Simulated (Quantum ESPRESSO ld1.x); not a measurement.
Values are calculated unless marked as measured or tabulated.
Q: Th, 90 electrons, occupied as [Rn] 7s2 7d2 (not the ground configuration). Level of theory: Dirac Kohn-Sham, LDA (Slater exchange, Perdew-Zunger correlation), spin-unpolarised, spherical densities, point nucleus; open shells fill j = l - 1/2 first (ld1.x of Quantum ESPRESSO 7.5). Some entries of the table are withheld. Estimate them.

| orbital | occ. | eigenvalue (hartree) | r(max) (bohr) |
|---|---|---|---|
| 1s1/2 | 2 | -4033.02 | 0.008442 |
| 2s1/2 | 2 | -747.340 | 0.05019 |
| 2p1/2 | 2 | -720.178 | 0.03602 |
| 2p3/2 | 4 | -594.079 | 0.04470 |
| 3s1/2 | 2 | -187.492 | 0.1415 |
| 3p1/2 | 2 | -175.159 | 0.1312 |
| 3p3/2 | 4 | -146.281 | 0.1485 |
| 3d3/2 | 4 | -126.579 | 0.1144 |
| 3d5/2 | 6 | -120.652 | 0.1190 |
| 4s1/2 | 2 | -47.3411 | 0.3155 |
| 4p1/2 | 2 | -41.8311 | 0.3117 |
| 4p3/2 | 4 | -34.3783 | 0.3457 |
| 4d3/2 | 4 | (1) | 0.3338 |
| 4d5/2 | 6 | (2) | 0.3437 |
| 4f5/2 | 6 | -12.5831 | 0.2938 |
| 4f7/2 | 8 | -12.2317 | 0.2982 |
| 5s1/2 | 2 | -10.6909 | 0.6603 |
| 5p1/2 | 2 | -8.58956 | 0.6813 |
| 5p3/2 | 4 | -6.87004 | 0.7537 |
| 5d3/2 | 4 | -3.80088 | 0.8217 |
| 5d5/2 | 6 | -3.54826 | 0.8460 |
| 6s1/2 | 2 | -2.00293 | 1.409 |
| 6p1/2 | 2 | -1.38888 | 1.537 |
| 6p3/2 | 4 | -1.08687 | 1.720 |
| 6d3/2 | 0 | -0.37561 | (3) |
| 7s1/2 | 2 | -0.35478 | 3.227 |
| 6d5/2 | 0 | -0.34879 | (4) |
| 7p1/2 | 0 | -0.21497 | 3.784 |
| 7p3/2 | 0 | -0.17069 | 4.263 |
| 7d3/2 | 2 | (5) | 7.093 |
| 7d5/2 | 0 | (6) | 7.328 |

A: 
(1) 4d3/2 eigenvalue (hartree): -25.5514
(2) 4d5/2 eigenvalue (hartree): -24.1735
(3) 6d3/2 r(max) (bohr): 2.250
(4) 6d5/2 r(max) (bohr): 2.330
(5) 7d3/2 eigenvalue (hartree): -0.04494
(6) 7d5/2 eigenvalue (hartree): -0.04234

Time and hardware: the calculation behind this needed 1 s on one thread (processor not recorded).
